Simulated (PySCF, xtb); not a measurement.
Se(SH)(SMe) (CH₄S₂Se), SMILES [Se](S)SC.

GFN2-xTB (xtb) at its own geometry gives an orbital gap of 3.44 eV and a dipole moment of 1.01 D.

Geometry optimised at PBE-D3(BJ)/def2-SVP. The structure was generated by enumeration, and PubChem lists no compound with its InChIKey, so it may never have been made. Other conformers were not sampled.

### Question
What does PBE/def2-TZVP (PySCF) give? (Estimate from the structure and the level; the computed values follow.)

### Answer
gap 3.28 eV (levels -5.78 and -2.50 eV), dipole 1.02 D.
